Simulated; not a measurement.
Species: Rn XXXIV. Configuration: [Kr] 4d10 4f6 7s1 (not the ground configuration).

All-electron calculation, Dirac Kohn-Sham, PBEsol, spin-unpolarised, spherical densities, point nucleus; open shells are shared between the two j in proportion to 2j + 1. Program: a radial shooting solver on a logarithmic mesh with Libxc functionals.

Energy parts (eV):
total: -626358.30
kinetic: 746257.45
electron-nucleus: -1533226.39
Hartree: 170643.79
exchange-correlation: -10033.15

Orbitals (lengths in bohr, moments of r in powers of bohr):
orbital     occ.  eigenvalue (eV)      <r>
1s1/2          2        -99646.69  0.01503
2s1/2          2        -19124.64  0.06250
2p1/2          2        -18443.83  0.05103
2p3/2          4        -15693.06  0.06045
3s1/2          2        -5597.034   0.1620
3p1/2          2        -5290.769   0.1528
3p3/2          4        -4664.072   0.1696
3d3/2          4        -4170.715   0.1468
3d5/2          6        -4039.416   0.1519
4s1/2          2        -2164.168   0.3436
4p1/2          2        -2028.763   0.3413
4p3/2          4        -1853.103   0.3707
4d3/2          4        -1635.751   0.3635
4d5/2          6        -1600.927   0.3719
4f5/2    2.57143        -1326.112   0.3489
4f7/2    3.42857        -1316.509   0.3526
7s1/2          1        -463.8017    1.484

The highest occupied level is 7s1/2 at -463.80 eV. Summed over all electrons, <r^2> = 6.553 bohr^2, which gives a Langevin (diamagnetic) susceptibility term of -5.19 x 10^-6 cm^3/mol. The density falls to 0.001 e/bohr^3 at r = 2.40 bohr.

Cost: the calculation behind this took 0.13 s of wall time on one thread (processor not recorded).
